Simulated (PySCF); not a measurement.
## CH6ClNO2Si

CH6ClNO2Si is a small molecule, neutral, singlet. The structure, one conformer, was relaxed in the gas phase by PBE0-D3(BJ)/def2-SVP. No frequency run checks that it is a minimum.

SMILES: CO[Si](N)(O)Cl

```xyz
12

Si   -0.525   -0.546    0.091
Cl   -0.213   -2.376    1.010
N    -1.948    0.090    0.769
O     0.798    0.394    0.337
C     2.086    0.090   -0.133
O    -0.646   -0.737   -1.543
H    -2.292    0.991    0.457
H    -2.152   -0.073    1.748
H     2.762    0.913    0.140
H     2.100   -0.026   -1.231
H     2.469   -0.841    0.320
H    -1.361   -1.303   -1.849
```
Atoms count from 1 in this order.

Shieldings: GIAO PBE0/pcSseg-1. Shifts are against computed references at the same level: C TMS (σ 184.4 ppm), H TMS (σ 31.27 ppm), Si TMS (σ 352.0 ppm). Core levels by delta-SCF with SCAN, pcX-2 on the ionised atom and pcseg-1 elsewhere, spin-free X2C (2p3/2 is the spin-free 2p value less a third of a first-order spin-orbit splitting); from the vacuum level, for chosen atoms.

Give the shieldings and core levels atom by atom.


| atoms | bonded to | σ (ppm) | δ (ppm) | core level (eV) |
| --- | --- | --- | --- | --- |
| Si1 | 1 Cl + 1 N + 2 O | 392.6 | -40.6 | 2p3/2 108.53 |
| Cl2 | 1 Si | 921.8 | - | 2p3/2 205.82 |
| N3 | 1 Si + 2 H | 233.1 | - | 1s 405.21 |
| O4 | 1 C + 1 Si | 285.6 | - | 1s 538.26 |
| C5 | 1 O + 3 H | 131.9 | 52.5 | - |
| O6 | 1 Si + 1 H | 268.3 | - | 1s 538.91 |
| H7 | 1 N | 30.40 | 0.87 | - |
| H8 | 1 N | 30.31 | 0.96 | - |
| H9 H10 H11 | 1 C | 27.58 | 3.69 | - |
| H12 | 1 O | 29.52 | 1.75 | - |

Values are those of this one static structure, with the three H of a rotating XH3 group averaged; atoms that internal rotation interchanges would show their mean in an NMR spectrum.

Which of O4, O6 holds its core electrons tightest, and by how much against the loosest?

O6 (bonded to 1 Si + 1 H), by 0.65 eV over O4 (bonded to 1 C + 1 Si).

By CAM-B3LYP/def2-SVPD (TDDFT singlets, Tamm-Dancoff triplets, ionisation by delta-SCF), where does absorption start, and what does vertical ionisation take?

The lowest singlet lies at 7.04 eV (f 0.032), the strongest of the first 6 at 8.33 eV (f 0.047), the lowest triplet at 6.67 eV; vertical ionisation takes 10.59 eV.

Time and hardware: 3 timed runs behind this (inputs of 12 atoms) needed 20 s to 3.4 min of wall time each, on one thread of Arm Neoverse V1. For example: PBE0/pcSseg-1 NMR shielding, 20 s; TDDFT CAM-B3LYP/def2-SVPD, 3.4 min. This isn't a like-for-like benchmark. The hosts were shared with other jobs.
